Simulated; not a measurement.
Isoelectronic series with 16 electrons, each ion in its NIST ground configuration. Calculated with a radial shooting solver on a logarithmic mesh with Libxc functionals: scalar-relativistic Kohn-Sham, PBEsol, spin-polarised, spherical densities, finite nucleus; open shells are filled with parallel spins first (spin-orbit coupling, left out, can overturn this in heavy ions); Fermi nuclear charge, rms radius of each element as measured or else 0.836 A^(1/3) + 0.57 fm. Total energies (hartree) and mean radii <r> (bohr):

ion    configuration  E (hartree)  3p down   3p up  3s down   3s up
S       [Ne] 3s2 3p4   -398.43605    2.116   2.043    1.704   1.691
Sc5+    [Ne] 3s2 3p4   -755.44302    1.058   1.050    1.012   1.007
Fe10+   [Ne] 3s2 3p4  -1232.49765   0.7299  0.7269   0.7255  0.7232
Ga15+   [Ne] 3s2 3p4  -1831.13217   0.5598  0.5582   0.5662  0.5648
Kr20+   [Ne] 3s2 3p4  -2553.54974   0.4544  0.4534   0.4639  0.4629
Nb25+   [Ne] 3s2 3p4  -3402.51930   0.3823  0.3816   0.3923  0.3916
Pd30+   [Ne] 3s2 3p4  -4381.39763   0.3296  0.3291   0.3391  0.3386
Sb35+   [Ne] 3s2 3p4  -5494.20033   0.2895  0.2891   0.2981  0.2977
Ba40+   [Ne] 3s2 3p4   -6745.6762   0.2578  0.2575   0.2652  0.2649
Pm45+   [Ne] 3s2 3p4   -8141.4351   0.2320  0.2318   0.2383  0.2381
Dy50+   [Ne] 3s2 3p4   -9688.0313   0.2107  0.2106   0.2158  0.2157
Lu55+   [Ne] 3s2 3p4  -11393.3118   0.1928  0.1926   0.1967  0.1965
Os60+   [Ne] 3s2 3p4  -13266.5722   0.1774  0.1773   0.1801  0.1800
Tl65+   [Ne] 3s2 3p4  -15318.7743   0.1641  0.1640   0.1656  0.1655
Rn70+   [Ne] 3s2 3p4  -17562.7945   0.1525  0.1524   0.1527  0.1526
Pa75+   [Ne] 3s2 3p4  -20015.4310   0.1422  0.1421   0.1412  0.1411
Cm80+   [Ne] 3s2 3p4  -22695.4349   0.1330  0.1329   0.1307  0.1306
Md85+   [Ne] 3s2 3p4  -25627.6311   0.1248  0.1247   0.1211  0.1211
Sg90+   [Ne] 3s2 3p4  -28842.3808   0.1173  0.1173   0.1123  0.1123

Cost: 19 timed runs behind this took 0.14 to 0.17 s of wall time each (median 0.16 s), on one thread (processor not recorded).
